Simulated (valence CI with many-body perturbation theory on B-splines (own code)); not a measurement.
Values are calculated unless marked as measured or tabulated.
**Run record, At⁷²⁺**

Level of theory: configuration interaction combined with many-body perturbation theory (CI+MBPT): three valence electrons over a frozen Dirac-Fock core [Ne], a basis of 11 s, 11 p, 10 d, 8 f, 5 g, 2 h functions for each j, with the one-electron correlation potential Σ1 (screened to all orders), the two-electron term Σ2, the three-electron term Σ3, Breit, model QED; selected single and double excitations, second order for the rest, scaled by the run's own slope (own B-spline code, finite nucleus).

Command, and the settings that its task file holds:

```sh
python run_cv.py task.json out
```

```
atom At  Z=85  mass_number=210  rms_radius_fm=5.5391
core [Ne]
valence 3s2 3p1
avg = 1
basis = M
breit = 1
cap = 32000
capref = 2000
cscale = 1
de = 0.0
dress = 0
eps = 2e-08
extrap = 1
h = 0.27
hh = 1
l2 = 3
lcore = 6
maxit = 60
n2 = 5
natural = 1
nlev = 150
nno = [5, 5, 5, 4, 2, 1]
nroot = 36
nsp = [6, 6, 5, 4, 3, 1]
pt2 = 1
qed = 1
rpa = 1
s1 = 1
s2 = 1
s3 = 1
screen = 1
tol = 2e-05
whole = 1
```

**Question.** Roughly how long does this run take on one core of Arm Neoverse V1, and how much memory?

**Answer.** 67 s on 1 thread of Arm Neoverse V1 (shared host), peak memory 0.63 GiB.

Log. The first blocks belong to the next ion, which gives the ionisation energy. Fields: 2J, parity (1 odd), roots, reference size, generating configurations, candidates as configurations/state functions, variational space P, stored matrix elements, Davidson steps; e2 is the range of second-order energies in hartree. The first line gives the box (bohr), its intervals, the orbitals and the steps of their self-consistent field. Window is the range of levels sought, series limit the energy at which the first omitted orbital would enter, core excitation an estimate of the first excitation out of the core, left out the lowest levels not solved, and shifts from estimates the range by which levels moved from their first estimate, all in cm⁻¹.

```
rmax 2.6 intervals 56 orbitals 83 references ['3s2 3p', '3s2 3d', '3s 3p2', '3s 3p 3d', '3p3'] scf 2 t 0.8
2J=0 par=0 roots 2 ref 18 generators 2 cand 398/398 P 406/406 nnz 0 it 0
2J=0 par=0 roots 2 ref 18 generators 4 cand 10/10 P 414/414 nnz 0 it 0
   second order: generators 5 cand 2/2 e2 -0.00000 -0.00000
reference levels 1213, estimated 509, window 35957085 1/cm; series limit 64625899, core excitation 89463383
2J=1 par=1 roots 17 ref 93 generators 16 cand 6430/9754 P 4192/6400 nnz 4.6e+06 it 5
2J=1 par=1 roots 17 ref 93 generators 22 cand 5637/8423 P 6659/10173 nnz 1.1e+07 it 8
   second order: generators 31 cand 5435/8410 e2 -0.00001 -0.00000
2J=1 par=0 roots 17 ref 93 generators 17 cand 6619/10002 P 4195/6400 nnz 4.7e+06 it 4
2J=1 par=0 roots 17 ref 93 generators 24 cand 5653/8411 P 6656/10184 nnz 1.1e+07 it 5
   second order: generators 33 cand 5440/8415 e2 -0.00001 -0.00000
2J=3 par=1 roots 25 ref 149 generators 20 cand 10126/22494 P 3397/7164 nnz 6.5e+06 it 4
2J=3 par=1 roots 25 ref 149 generators 25 cand 10300/22064 P 7857/17068 nnz 3e+07 it 6
   second order: generators 37 cand 8397/18865 e2 -0.00002 -0.00000
2J=3 par=0 roots 23 ref 146 generators 20 cand 8961/19206 P 3124/6666 nnz 5.8e+06 it 5
2J=3 par=0 roots 23 ref 146 generators 25 cand 10561/22499 P 7568/16407 nnz 2.9e+07 it 7
   second order: generators 36 cand 8655/19475 e2 -0.00002 -0.00000
2J=5 par=0 roots 21 ref 149 generators 17 cand 8775/22699 P 2812/6675 nnz 6.2e+06 it 5
2J=5 par=0 roots 21 ref 149 generators 19 cand 9500/25419 P 7352/18165 nnz 3.8e+07 it 7
   second order: generators 28 cand 7464/20187 e2 -0.00005 -0.00000
2J=5 par=1 roots 20 ref 148 generators 14 cand 8721/22703 P 2775/6574 nnz 6e+06 it 4
2J=5 par=1 roots 20 ref 148 generators 15 cand 8072/20826 P 7183/17712 nnz 3.7e+07 it 5
   second order: generators 24 cand 7835/23124 e2 -0.00003 -0.00000
2J=7 par=1 roots 14 ref 115 generators 11 cand 8859/25022 P 2690/6399 nnz 6e+06 it 5
2J=7 par=1 roots 14 ref 115 generators 12 cand 7692/21887 P 6399/16134 nnz 3.2e+07 it 5
   second order: generators 18 cand 6825/21561 e2 -0.00003 -0.00000
2J=9 par=1 roots 7 ref 66 generators 6 cand 6407/16708 P 2881/6399 nnz 6.3e+06 it 4
2J=9 par=1 roots 7 ref 66 generators 9 cand 7446/20726 P 5115/12221 nnz 2e+07 it 4
   second order: generators 14 cand 6503/18855 e2 -0.00003 -0.00001
2J=7 par=0 roots 12 ref 108 generators 11 cand 8894/25090 P 2679/6400 nnz 6.1e+06 it 5
2J=7 par=0 roots 12 ref 108 generators 12 cand 7661/21805 P 6558/16761 nnz 3.4e+07 it 7
   second order: generators 19 cand 5121/14953 e2 -0.00005 -0.00000
2J=9 par=0 roots 8 ref 68 generators 9 cand 6556/17542 P 2842/6400 nnz 6.4e+06 it 5
2J=9 par=0 roots 8 ref 68 generators 10 cand 4994/13709 P 5365/13264 nnz 2.3e+07 it 5
   second order: generators 18 cand 6597/20221 e2 -0.00003 -0.00000
2J=11 par=1 roots 3 ref 31 generators 6 cand 6101/15849 P 2980/6400 nnz 6.2e+06 it 4
2J=11 par=1 roots 3 ref 31 generators 7 cand 5583/15094 P 3991/8983 nnz 1.1e+07 it 4
   second order: generators 11 cand 5978/17353 e2 -0.00003 -0.00001
2J=11 par=0 roots 2 ref 27 generators 2 cand 4551/11910 P 2403/5269 nnz 4.3e+06 it 4
2J=11 par=0 roots 2 ref 27 generators 4 cand 5049/13105 P 3139/7344 nnz 8e+06 it 4
   second order: generators 6 cand 5393/14099 e2 -0.00002 -0.00001
left out: unestimated 52134735, estimated 39032652, shifts from estimates -10 to 45
operators 1.0
```

The Davidson iterations converged.

No measured spectrum was set against this ion. As an estimate, large intervals hold to a few tenths of a per cent, small ones and those within an open d or f shell to about a per cent.

```
Valence energy                            : -1077.929 hartree
Ionisation energy                         : 9498 eV (NIST: 9500 ± 70 eV (theoretical))
Reference configurations for the orbitals : 3s2 3p, 3s2 3d, 3s 3p2, 3s 3p 3d, 3p3
Radial orbitals                           : 83
Box radius                                : 2.582 bohr
Largest variational space                 : 18165
Lowest levels                             : (3s^2 3p1/2) J=1/2 0.00, (3s 3p1/2^2) J=1/2 1705.7, (3s^2 3p3/2) J=3/2 5734.5, (3s 3p1/2 3p3/2) J=3/2 [a] 7136.6, (3s 3p1/2 3p3/2) J=5/2 7316.3, (3s 3p1/2 3p3/2) J=3/2 [b] 7498.4, (3s 3p1/2 3p3/2) J=1/2 7610.4, (3s^2 3d3/2) J=3/2 8006.6, (3s 3p1/2 3d3/2) J=3/2 [a] 9126.0, (3s^2 3d5/2) J=5/2 9157.3, (3p1/2^2 3p3/2) J=3/2 9260.5, (3s 3p1/2 3d3/2) J=5/2 9339.9, (3s 3p1/2 3d3/2) J=1/2 9603.2, (3s 3p1/2 3d3/2) J=3/2 [b] 9694.5 × 10³ cm⁻¹
```

Levels are named by their leading jj configuration (3d3/2^4 stands for four electrons in 3d with j = 3/2), which in mixed levels can hold well under half, so a name can repeat and another be missing. Letters in brackets count levels of one name in rising energy.
